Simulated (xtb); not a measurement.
xtb input (GFN1-xTB):

```bash
xtb mol.xyz --gfn 1 --sp --chrg 0 --uhf 1
```
mol.xyz:
```
11

C     -2.22440187    -0.23985458    -0.08191542
C     -0.86095405    -0.20643131     0.09304110
C     -0.07375060    -0.93278432     1.01289924
C      1.29330875    -0.65604130     0.92121193
C      1.59763833     0.27157093    -0.05021260
S      0.19122796     0.82495043    -0.87624306
H     -2.83177663    -0.88724844     0.53473944
H     -2.72154007     0.36618724    -0.82462286
H     -0.51201951    -1.63081642     1.71141496
H      2.04494407    -1.11806706     1.54527437
H      2.56970138     0.65198135    -0.31706246
```

Output:

```
-----------------------------------------------------------
     |                   =====================                   |
     |                           x T B                           |
     |                   =====================                   |
     |                         S. Grimme                         |
     |          Mulliken Center for Theoretical Chemistry        |
     |                    University of Bonn                     |
      -----------------------------------------------------------

   xtb is free software: you can redistribute it and/or modify it under
   the terms of the GNU Lesser General Public License as published by
   the Free Software Foundation, either version 3 of the License, or
   (at your option) any later version.

   xtb is distributed in the hope that it will be useful,
   but WITHOUT ANY WARRANTY; without even the implied warranty of
   MERCHANTABILITY or FITNESS FOR A PARTICULAR PURPOSE.  See the
   GNU Lesser General Public License for more details.

   Cite this work as:
   * C. Bannwarth, E. Caldeweyher, S. Ehlert, A. Hansen, P. Pracht,
     J. Seibert, S. Spicher, S. Grimme, WIREs Comput. Mol. Sci., 2020, 11,
     e01493. DOI: 10.1002/wcms.1493

   for GFN2-xTB:
   * C. Bannwarth, S. Ehlert and S. Grimme., J. Chem. Theory Comput., 2019,
     15, 1652-1671. DOI: 10.1021/acs.jctc.8b01176
   for GFN1-xTB:
   * S. Grimme, C. Bannwarth, P. Shushkov, J. Chem. Theory Comput., 2017,
     13, 1989-2009. DOI: 10.1021/acs.jctc.7b00118
   for GFN0-xTB:
   * P. Pracht, E. Caldeweyher, S. Ehlert, S. Grimme, ChemRxiv, 2019, preprint.
     DOI: 10.26434/chemrxiv.8326202.v1
   for GFN-FF:
   * S. Spicher and S. Grimme, Angew. Chem. Int. Ed., 2020, 59, 15665-15673.
     DOI: 10.1002/anie.202004239

   for ALPB and GBSA implicit solvation:
   * S. Ehlert, M. Stahn, S. Spicher, S. Grimme, J. Chem. Theory Comput.,
     2021, 17, 4250-4261. DOI: 10.1021/acs.jctc.1c00471

   for ddCOSMO and CPCM-X implicit solvation:
   * M. Stahn, S. Ehlert, S. Grimme, J. Phys. Chem. A,
     2023, XX, XXXX-XXXX. DOI: 10.1021/acs.jpca.3c04382

   for DFT-D4:
   * E. Caldeweyher, C. Bannwarth and S. Grimme, J. Chem. Phys., 2017,
     147, 034112. DOI: 10.1063/1.4993215
   * E. Caldeweyher, S. Ehlert, A. Hansen, H. Neugebauer, S. Spicher,
     C. Bannwarth and S. Grimme, J. Chem. Phys., 2019, 150, 154122.
     DOI: 10.1063/1.5090222
   * E. Caldeweyher, J.-M. Mewes, S. Ehlert and S. Grimme, Phys. Chem. Chem. Phys.
     2020, 22, 8499-8512. DOI: 10.1039/D0CP00502A

   for sTDA-xTB:
   * S. Grimme and C. Bannwarth, J. Chem. Phys., 2016, 145, 054103.
     DOI: 10.1063/1.4959605

   in the mass-spec context:
   * V. Asgeirsson, C. Bauer and S. Grimme, Chem. Sci., 2017, 8, 4879.
[...]
 molecular gradient             ...        0 min,  0.007 sec ( 44.031%)
 printout                       ...        0 min,  0.000 sec (  2.064%)

         :::::::::::::::::::::::::::::::::::::::::::::::::::::
         ::                     SUMMARY                     ::
         :::::::::::::::::::::::::::::::::::::::::::::::::::::
         :: total energy             -16.888744084480 Eh    ::
         :: gradient norm              0.016198575231 Eh/a0 ::
         :: HOMO-LUMO gap              2.897399019604 eV    ::
         ::.................................................::
         :: SCC energy               -17.126065449892 Eh    ::
         :: -> electrostatic           0.001657379318 Eh    ::
         :: repulsion energy           0.242007091513 Eh    ::
         :: dispersion energy         -0.004685726101 Eh    ::
         :: halogen bond corr.         0.000000000000 Eh    ::
         :: add. restraining           0.000000000000 Eh    ::
         :: total charge               0.000000000000 e     ::
         :::::::::::::::::::::::::::::::::::::::::::::::::::::

           -------------------------------------------------
          |                Property Printout                |
           -------------------------------------------------

    * Orbital Energies and Occupations

         #    Occupation            Energy/Eh            Energy/eV
      -------------------------------------------------------------
         1        2.0000           -0.8928642             -24.2961
       ...           ...                  ...                  ...
         4        2.0000           -0.6225649             -16.9409
         5        2.0000           -0.5998536             -16.3228
         6        2.0000           -0.5885243             -16.0146
         7        2.0000           -0.5627209             -15.3124
         8        2.0000           -0.5354645             -14.5707
         9        2.0000           -0.5157090             -14.0332
        10        2.0000           -0.5065636             -13.7843
        11        2.0000           -0.5028307             -13.6827
        12        2.0000           -0.4871272             -13.2554
        13        2.0000           -0.4757803             -12.9466
        14        2.0000           -0.4443784             -12.0922
        15        2.0000           -0.4293086             -11.6821
        16        1.0000           -0.3484415              -9.4816 (HOMO)
        17                         -0.2419640              -6.5842 (LUMO)
Note: The following floating-point exceptions are signalling: IEEE_DENORMAL
normal termination of xtb
        18                         -0.1965766              -5.3491
        19                         -0.1856565              -5.0520
        20                         -0.1375562              -3.7431
        21                         -0.1073626              -2.9215
        22                         -0.0964112              -2.6235
        23                         -0.0941969              -2.5632
        24                         -0.0797447              -2.1700
        25                         -0.0554245              -1.5082
        26                         -0.0463872              -1.2623
        27                         -0.0233134              -0.6344
       ...                                ...                  ...
        39                          0.6541686              17.8008
      -------------------------------------------------------------
                  HL-Gap            0.1064775 Eh            2.8974 eV
             Fermi-level           -0.3420389 Eh           -9.3074 eV

  Mulliken/CM5 charges         n(s)   n(p)   n(d)
     1C    -0.11251 -0.20991   1.047  3.065  0.000
     2C     0.07446  0.07662   1.082  2.843  0.000
     3C    -0.07476 -0.12618   1.060  3.015  0.000
     4C    -0.04811 -0.10143   1.055  2.993  0.000
     5C     0.01150 -0.02729   1.060  2.929  0.000
     6S    -0.04107 -0.07830   1.919  4.108  0.014
     7H     0.03980  0.09320   0.960  0.000  0.000
     8H     0.03892  0.09274   0.961  0.000  0.000
     9H     0.03697  0.09319   0.963  0.000  0.000
    10H     0.03503  0.09081   0.965  0.000  0.000
    11H     0.03977  0.09655   0.960  0.000  0.000

Wiberg/Mayer (AO) data.
largest (>0.10) Wiberg bond orders for each atom

 ---------------------------------------------------------------------------
     #   Z sym  total        # sym  WBO       # sym  WBO       # sym  WBO
 ---------------------------------------------------------------------------
     1   6 C    3.815 --     2 C    1.556     8 H    0.983     7 H    0.978
                             3 C    0.106     5 C    0.103
     2   6 C    3.959 --     1 C    1.556     3 C    1.280     6 S    1.046
     3   6 C    3.929 --     4 C    1.412     2 C    1.280     9 H    0.972
                             1 C    0.106
     4   6 C    3.993 --     5 C    1.506     3 C    1.412    10 H    0.971
     5   6 C    3.910 --     4 C    1.506     6 S    1.197    11 H    0.977
                             1 C    0.103
     6  16 S    2.478 --     5 C    1.197     2 C    1.046
     7   1 H    1.002 --     1 C    0.978
     8   1 H    1.003 --     1 C    0.983
     9   1 H    0.999 --     3 C    0.972
    10   1 H    1.001 --     4 C    0.971
    11   1 H    1.002 --     5 C    0.977
 ---------------------------------------------------------------------------

Topologies differ in total number of bonds
Writing topology from bond orders to xtbtopo.mol

 dipole moment from electron density (au)
     X       Y       Z
   0.1897  -0.0339   0.0667  total (Debye):    0.518

           -------------------------------------------------
          | TOTAL ENERGY              -16.888744084480 Eh   |
          | GRADIENT NORM               0.016198575231 Eh/α |
          | HOMO-LUMO GAP               2.897399019604 eV   |
           -------------------------------------------------

------------------------------------------------------------------------
------------------------------------------------------------------------
 total:
 SCF:
```
